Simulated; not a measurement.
## Molecular dynamics of ClGaH₅Si

The input (input.yaml):

```yaml
crystal:
  periodic: [false, false, false]
  atoms:
    - { symbol: Ga, position_ang: [-0.001153, -0.001297, 0.030988] }
    - { symbol: Cl, position_ang: [0.0, -0.001454, 2.514448] }
    - { symbol: H, position_ang: [1.396736, 0.000975, -0.71642] }
    - { symbol: H, position_ang: [-1.397886, 0.001026, -0.718654] }
    - { symbol: Si, position_ang: [0.001825, 2.9e-05, 4.888436] }
    - { symbol: H, position_ang: [-0.765188, -1.191627, 5.352409] }
    - { symbol: H, position_ang: [1.41514, -0.06657, 5.359202] }
    - { symbol: H, position_ang: [-0.649474, 1.258916, 5.35179] }
magnetization:
  spin_polarized: true
  initial_magnetization: 1
basis:
  gaussian: { orbitals: def2-SVP }
hamiltonian:
  xc: pbe0
md:
  timestep: 0.5
  n_steps: 200
  ensemble: nve
  temperature: 100.0
  initial_velocities: maxwell_boltzmann
  seed: 8172
```

Command:

```bash
$ dft run input.yaml --threads 4 --pin off --max-ram 5120MiB --backend cpu --events-out ev --progress --plain --runs-dir out
```

It starts at the highest image of a converged band. Of that band: A vibrational analysis at the climbing image gives 2 clearly imaginary modes (371i, 326i cm⁻¹): a point of higher order, so a lower path passes nearby.

Output, in part (one step line in 3, the closing report, with atoms numbered from 0):

```
md step     0: t =     0.00 fs  T =   100.0 K  F+E_penalty+E_count = -72830.68763601 eV  E_kin = 0.077556 eV  conserved = -72830.61008001 eV  (39 SCF iters)
md step     3: t =     1.50 fs  T =    95.2 K  F+E_penalty+E_count = -72830.68387485 eV  E_kin = 0.073824 eV  conserved = -72830.61005095 eV  (30 SCF iters)
md step     6: t =     3.00 fs  T =    85.4 K  F+E_penalty+E_count = -72830.67623083 eV  E_kin = 0.066229 eV  conserved = -72830.61000159 eV  (30 SCF iters)
md step     9: t =     4.50 fs  T =    79.0 K  F+E_penalty+E_count = -72830.67125831 eV  E_kin = 0.061271 eV  conserved = -72830.60998723 eV  (30 SCF iters)
md step    12: t =     6.00 fs  T =    78.5 K  F+E_penalty+E_count = -72830.67091203 eV  E_kin = 0.060894 eV  conserved = -72830.61001797 eV  (30 SCF iters)
md step    15: t =     7.50 fs  T =    78.8 K  F+E_penalty+E_count = -72830.67118308 eV  E_kin = 0.061132 eV  conserved = -72830.61005062 eV  (29 SCF iters)
md step    18: t =     9.00 fs  T =    74.7 K  F+E_penalty+E_count = -72830.66797507 eV  E_kin = 0.057938 eV  conserved = -72830.61003750 eV  (29 SCF iters)
md step    21: t =    10.50 fs  T =    68.4 K  F+E_penalty+E_count = -72830.66300663 eV  E_kin = 0.053013 eV  conserved = -72830.60999398 eV  (31 SCF iters)
md step    24: t =    12.00 fs  T =    66.8 K  F+E_penalty+E_count = -72830.66176440 eV  E_kin = 0.051783 eV  conserved = -72830.60998094 eV  (30 SCF iters)
md step    27: t =    13.50 fs  T =    72.0 K  F+E_penalty+E_count = -72830.66588142 eV  E_kin = 0.055865 eV  conserved = -72830.61001599 eV  (30 SCF iters)
md step    30: t =    15.00 fs  T =    78.5 K  F+E_penalty+E_count = -72830.67092707 eV  E_kin = 0.060876 eV  conserved = -72830.61005065 eV  (30 SCF iters)
md step    33: t =    16.50 fs  T =    80.4 K  F+E_penalty+E_count = -72830.67237228 eV  E_kin = 0.062326 eV  conserved = -72830.61004651 eV  (30 SCF iters)
md step    36: t =    18.00 fs  T =    78.1 K  F+E_penalty+E_count = -72830.67057234 eV  E_kin = 0.060551 eV  conserved = -72830.61002133 eV  (30 SCF iters)
md step    39: t =    19.50 fs  T =    75.8 K  F+E_penalty+E_count = -72830.66881061 eV  E_kin = 0.058799 eV  conserved = -72830.61001146 eV  (30 SCF iters)
md step    42: t =    21.00 fs  T =    75.2 K  F+E_penalty+E_count = -72830.66837929 eV  E_kin = 0.058352 eV  conserved = -72830.61002754 eV  (30 SCF iters)
md step    45: t =    22.50 fs  T =    73.7 K  F+E_penalty+E_count = -72830.66717484 eV  E_kin = 0.057131 eV  conserved = -72830.61004381 eV  (30 SCF iters)
md step    48: t =    24.00 fs  T =    68.6 K  F+E_penalty+E_count = -72830.66324614 eV  E_kin = 0.053216 eV  conserved = -72830.61003044 eV  (30 SCF iters)
md step    51: t =    25.50 fs  T =    62.3 K  F+E_penalty+E_count = -72830.65832533 eV  E_kin = 0.048322 eV  conserved = -72830.61000370 eV  (30 SCF iters)
md step    54: t =    27.00 fs  T =    59.0 K  F+E_penalty+E_count = -72830.65574319 eV  E_kin = 0.045739 eV  conserved = -72830.61000387 eV  (31 SCF iters)
md step    57: t =    28.50 fs  T =    58.7 K  F+E_penalty+E_count = -72830.65554820 eV  E_kin = 0.045522 eV  conserved = -72830.61002664 eV  (31 SCF iters)
md step    60: t =    30.00 fs  T =    58.0 K  F+E_penalty+E_count = -72830.65499823 eV  E_kin = 0.044967 eV  conserved = -72830.61003095 eV  (31 SCF iters)
md step    63: t =    31.50 fs  T =    56.1 K  F+E_penalty+E_count = -72830.65349522 eV  E_kin = 0.043485 eV  conserved = -72830.61001060 eV  (31 SCF iters)
md step    66: t =    33.00 fs  T =    56.1 K  F+E_penalty+E_count = -72830.65352236 eV  E_kin = 0.043523 eV  conserved = -72830.60999890 eV  (29 SCF iters)
md step    69: t =    34.50 fs  T =    60.1 K  F+E_penalty+E_count = -72830.65662619 eV  E_kin = 0.046612 eV  conserved = -72830.61001438 eV  (30 SCF iters)
md step    72: t =    36.00 fs  T =    65.5 K  F+E_penalty+E_count = -72830.66081066 eV  E_kin = 0.050770 eV  conserved = -72830.61004044 eV  (29 SCF iters)
md step    75: t =    37.50 fs  T =    67.8 K  F+E_penalty+E_count = -72830.66266607 eV  E_kin = 0.052621 eV  conserved = -72830.61004485 eV  (29 SCF iters)
md step    78: t =    39.00 fs  T =    66.7 K  F+E_penalty+E_count = -72830.66172078 eV  E_kin = 0.051705 eV  conserved = -72830.61001555 eV  (29 SCF iters)
md step    81: t =    40.50 fs  T =    66.8 K  F+E_penalty+E_count = -72830.66177178 eV  E_kin = 0.051785 eV  conserved = -72830.60998695 eV  (43 SCF iters)
md step    84: t =    42.00 fs  T =    72.7 K  F+E_penalty+E_count = -72830.66637186 eV  E_kin = 0.056371 eV  conserved = -72830.61000081 eV  (29 SCF iters)
md step    87: t =    43.50 fs  T =    82.2 K  F+E_penalty+E_count = -72830.67376388 eV  E_kin = 0.063726 eV  conserved = -72830.61003764 eV  (30 SCF iters)
md step    90: t =    45.00 fs  T =    89.4 K  F+E_penalty+E_count = -72830.67938087 eV  E_kin = 0.069341 eV  conserved = -72830.61004022 eV  (30 SCF iters)
md step    93: t =    46.50 fs  T =    94.0 K  F+E_penalty+E_count = -72830.68292809 eV  E_kin = 0.072927 eV  conserved = -72830.61000086 eV  (30 SCF iters)
md step    96: t =    48.00 fs  T =   102.4 K  F+E_penalty+E_count = -72830.68938692 eV  E_kin = 0.079415 eV  conserved = -72830.60997204 eV  (30 SCF iters)
md step    99: t =    49.50 fs  T =   119.4 K  F+E_penalty+E_count = -72830.70258495 eV  E_kin = 0.092596 eV  conserved = -72830.60998901 eV  (30 SCF iters)
md step   102: t =    51.00 fs  T =   142.2 K  F+E_penalty+E_count = -72830.72035249 eV  E_kin = 0.110322 eV  conserved = -72830.61003032 eV  (30 SCF iters)
md step   105: t =    52.50 fs  T =   164.1 K  F+E_penalty+E_count = -72830.73728594 eV  E_kin = 0.127241 eV  conserved = -72830.61004513 eV  (29 SCF iters)
md step   108: t =    54.00 fs  T =   182.5 K  F+E_penalty+E_count = -72830.75152321 eV  E_kin = 0.141511 eV  conserved = -72830.61001209 eV  (29 SCF iters)
md step   111: t =    55.50 fs  T =   202.9 K  F+E_penalty+E_count = -72830.76731121 eV  E_kin = 0.157339 eV  conserved = -72830.60997231 eV  (29 SCF iters)
md step   114: t =    57.00 fs  T =   231.8 K  F+E_penalty+E_count = -72830.78974915 eV  E_kin = 0.179771 eV  conserved = -72830.60997846 eV  (29 SCF iters)
md step   117: t =    58.50 fs  T =   268.4 K  F+E_penalty+E_count = -72830.81818019 eV  E_kin = 0.208159 eV  conserved = -72830.61002090 eV  (28 SCF iters)
md step   120: t =    60.00 fs  T =   306.0 K  F+E_penalty+E_count = -72830.84740045 eV  E_kin = 0.237358 eV  conserved = -72830.61004233 eV  (28 SCF iters)
md step   123: t =    61.50 fs  T =   341.4 K  F+E_penalty+E_count = -72830.87479874 eV  E_kin = 0.264779 eV  conserved = -72830.61002023 eV  (28 SCF iters)
md step   126: t =    63.00 fs  T =   378.2 K  F+E_penalty+E_count = -72830.90334250 eV  E_kin = 0.293351 eV  conserved = -72830.60999113 eV  (26 SCF iters)
md step   129: t =    64.50 fs  T =   421.7 K  F+E_penalty+E_count = -72830.93704503 eV  E_kin = 0.327046 eV  conserved = -72830.60999924 eV  (26 SCF iters)
md step   132: t =    66.00 fs  T =   470.5 K  F+E_penalty+E_count = -72830.97497079 eV  E_kin = 0.364922 eV  conserved = -72830.61004845 eV  (26 SCF iters)
md step   135: t =    67.50 fs  T =   516.6 K  F+E_penalty+E_count = -72831.01074989 eV  E_kin = 0.400654 eV  conserved = -72830.61009581 eV  (26 SCF iters)
md step   138: t =    69.00 fs  T =   552.2 K  F+E_penalty+E_count = -72831.03839538 eV  E_kin = 0.428297 eV  conserved = -72830.61009844 eV  (26 SCF iters)
md step   141: t =    70.50 fs  T =   577.1 K  F+E_penalty+E_count = -72831.05763311 eV  E_kin = 0.447559 eV  conserved = -72830.61007449 eV  (25 SCF iters)
md step   144: t =    72.00 fs  T =   595.1 K  F+E_penalty+E_count = -72831.07161057 eV  E_kin = 0.461532 eV  conserved = -72830.61007808 eV  (25 SCF iters)
md step   147: t =    73.50 fs  T =   606.1 K  F+E_penalty+E_count = -72831.08015276 eV  E_kin = 0.470036 eV  conserved = -72830.61011705 eV  (25 SCF iters)
md step   150: t =    75.00 fs  T =   604.1 K  F+E_penalty+E_count = -72831.07868519 eV  E_kin = 0.468541 eV  conserved = -72830.61014466 eV  (25 SCF iters)
md step   153: t =    76.50 fs  T =   585.3 K  F+E_penalty+E_count = -72831.06405290 eV  E_kin = 0.453922 eV  conserved = -72830.61013102 eV  (25 SCF iters)
md step   156: t =    78.00 fs  T =   552.3 K  F+E_penalty+E_count = -72831.03845898 eV  E_kin = 0.428363 eV  conserved = -72830.61009559 eV  (25 SCF iters)
md step   159: t =    79.50 fs  T =   512.1 K  F+E_penalty+E_count = -72831.00720298 eV  E_kin = 0.397133 eV  conserved = -72830.61007003 eV  (25 SCF iters)
md step   162: t =    81.00 fs  T =   469.5 K  F+E_penalty+E_count = -72830.97417951 eV  E_kin = 0.364111 eV  conserved = -72830.61006804 eV  (25 SCF iters)
md step   165: t =    82.50 fs  T =   425.5 K  F+E_penalty+E_count = -72830.94007873 eV  E_kin = 0.330007 eV  conserved = -72830.61007184 eV  (24 SCF iters)
md step   168: t =    84.00 fs  T =   380.3 K  F+E_penalty+E_count = -72830.90502138 eV  E_kin = 0.294973 eV  conserved = -72830.61004824 eV  (24 SCF iters)
md step   171: t =    85.50 fs  T =   338.5 K  F+E_penalty+E_count = -72830.87253166 eV  E_kin = 0.262530 eV  conserved = -72830.61000156 eV  (23 SCF iters)
md step   174: t =    87.00 fs  T =   308.1 K  F+E_penalty+E_count = -72830.84891228 eV  E_kin = 0.238940 eV  conserved = -72830.60997259 eV  (23 SCF iters)
md step   177: t =    88.50 fs  T =   294.3 K  F+E_penalty+E_count = -72830.83823166 eV  E_kin = 0.228256 eV  conserved = -72830.60997605 eV  (24 SCF iters)
md step   180: t =    90.00 fs  T =   297.1 K  F+E_penalty+E_count = -72830.84038005 eV  E_kin = 0.230394 eV  conserved = -72830.60998556 eV  (24 SCF iters)
md step   183: t =    91.50 fs  T =   314.9 K  F+E_penalty+E_count = -72830.85419288 eV  E_kin = 0.244208 eV  conserved = -72830.60998503 eV  (24 SCF iters)
md step   186: t =    93.00 fs  T =   347.5 K  F+E_penalty+E_count = -72830.87952878 eV  E_kin = 0.269540 eV  conserved = -72830.60998896 eV  (24 SCF iters)
md step   189: t =    94.50 fs  T =   394.2 K  F+E_penalty+E_count = -72830.91572275 eV  E_kin = 0.305714 eV  conserved = -72830.61000830 eV  (24 SCF iters)
md step   192: t =    96.00 fs  T =   451.1 K  F+E_penalty+E_count = -72830.95992185 eV  E_kin = 0.349883 eV  conserved = -72830.61003838 eV  (24 SCF iters)
md step   195: t =    97.50 fs  T =   512.7 K  F+E_penalty+E_count = -72831.00768816 eV  E_kin = 0.397622 eV  conserved = -72830.61006582 eV  (24 SCF iters)
md step   198: t =    99.00 fs  T =   573.7 K  F+E_penalty+E_count = -72831.05503177 eV  E_kin = 0.444954 eV  conserved = -72830.61007808 eV  (24 SCF iters)
md step   200: t =   100.00 fs  T =   612.7 K  F+E_penalty+E_count = -72831.08527682 eV  E_kin = 0.475197 eV  conserved = -72830.61008002 eV  (27 SCF iters)
Total energy: -72831.08531264 eV, -2676.4930185570 hartree
Atom 0 at    -0.034370     0.016430     0.055739 Å, force    -0.441579    -0.057527    -2.404431 eV/Å
Atom 1 at     0.156799    -0.063317     2.091672 Å, force     0.233879    -0.008811     1.941435 eV/Å
Atom 2 at     0.929843    -0.840112    -0.810471 Å, force     0.246592    -0.074008     0.026570 eV/Å
Atom 3 at    -1.215732     0.802044    -0.601019 Å, force    -0.020831     0.145435     0.179620 eV/Å
Atom 4 at    -0.080591     0.017637     5.316807 Å, force    -0.462414     0.278960     0.050248 eV/Å
Atom 5 at    -0.503704    -1.181379     6.081894 Å, force     0.079936    -0.203458     0.162701 eV/Å
Atom 6 at     1.105361     0.699595     5.889115 Å, force     0.218599     0.005492     0.132528 eV/Å
Atom 7 at    -1.236948     0.981444     5.289940 Å, force     0.145818    -0.086082    -0.088672 eV/Å
Dipole moment:     0.022517     0.021711    -0.331379 e Å
```

The run went to its last step. The conserved energy stayed within 0.014 meV per atom of its start (net change 0 meV per atom), so the integration is sound. The kinetic energy rose, since the run started high on the potential surface and went downhill. It ends in pieces (ClGaH2 + H3Si), so much of that is their flight and rotation, not heat. A run of 0.1 ps of so small a system gives no equilibrium averages.

Between its relaxed ends the band would form Cl2–Si5 and break Ga1–Cl2. These pairs go: Cl2–Si5 2.37 → 3.23 Å, Ga1–Cl2 2.48 → 2.05 Å. In the last frame they stand as before the step (other bonds may differ from the relaxed reactants and products). It ends as ClGaH2 + H3Si. Pairs count as bonded within 1.25 times the sum of covalent radii (0.12 Å more for H–H).

Last frame:

```xyz
8
Properties=species:S:1:pos:R:3
Ga -0.034 0.016 0.056
Cl 0.157 -0.063 2.092
H 0.930 -0.840 -0.810
H -1.216 0.802 -0.601
Si -0.081 0.018 5.317
H -0.504 -1.181 6.082
H 1.105 0.700 5.889
H -1.237 0.981 5.290
```

Run time: 4.8 min on 4 threads of Intel(R) Xeon(R) CPU @ 2.60GHz (Ice Lake) (shared host), peak memory 0.31 GiB.
